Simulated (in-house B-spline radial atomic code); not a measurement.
The outermost shell (largest non-relativistic mean radius) with and without relativity; Dirac values are averaged over j. Computed with a radial B-spline atomic code at the basis-set limit: non-relativistic Hartree-Fock and Dirac-Hartree-Fock, averages of the configuration (point nuclei without relativity, finite nuclei with it).

For ions that NIST doesn't list, the configuration is carried over from the isoelectronic series.

| ion | configuration | outermost shell | radius non-relativistic (bohr) | radius Dirac (bohr) | radius change (%) | level non-relativistic (eV) | level Dirac (eV) | spin-orbit splitting (eV) |
| --- | --- | --- | --- | --- | --- | --- | --- | --- |
| Kr5+ | [Ar] 3d10 4s2 4p1 | 4p | 1.5668 | 1.5584 | -0.53205 | -76.795 | -77.07 | 1.0226 |
| Sr5+ | [Ar] 3d10 4s2 4p3 | ? | ? | ? | ? | ? | ? | ? |
| Pr5+ | [Kr] 4d10 5s2 5p6 | 5p | 1.5763 | 1.554 | -1.4124 | -82.539 | -83.427 | 4.0652 |
| Po5+ | [Xe] 4f14 5d10 6s1 | 6s | 2.0656 | 1.8661 | -9.6574 | -62.177 | -69.417 | - |
| Fr5+ | [Xe] 4f14 5d10 6s2 6p2 | 6p | 2.0351 | 1.9606 | -3.6604 | -61.873 | -63.783 | 6.4688 |
| Bk5+ | [Rn] 5f6 | ? | ? | ? | ? | ? | ? | ? |
| No5+ | [Rn] 5f11 | 6p | 1.5188 | 1.412 | -7.0363 | -87.250 | -94.936 | 21.964 |
| Cn5+ | [Rn] 5f14 6d5 7s2 | 7s | 2.4167 | 1.9974 | -17.353 | -53.482 | -66.077 | - |
| Mc5+ | [Rn] 5f14 6d9 7s1 | 7s | 2.3436 | 1.8667 | -20.348 | -54.996 | -71.531 | - |

Q: Fill in the row of Sr5+.

A: outermost shell: 4p; radius non-relativistic (bohr): 1.4176; radius Dirac (bohr): 1.4092; radius change (%): -0.59153; level non-relativistic (eV): -86.645; level Dirac (eV): -86.993; spin-orbit splitting (eV): 1.4952.

Q: Fill in the row of Bk5+.

A: outermost shell: 6p; radius non-relativistic (bohr): 1.6177; radius Dirac (bohr): 1.5267; radius change (%): -5.6226; level non-relativistic (eV): -81.872; level Dirac (eV): -87.102; spin-orbit splitting (eV): 16.124.

Run times: 18 timed runs behind this took 0.05 to 2.1 s of wall time each (median 0.71 s), on one thread (processor not recorded).
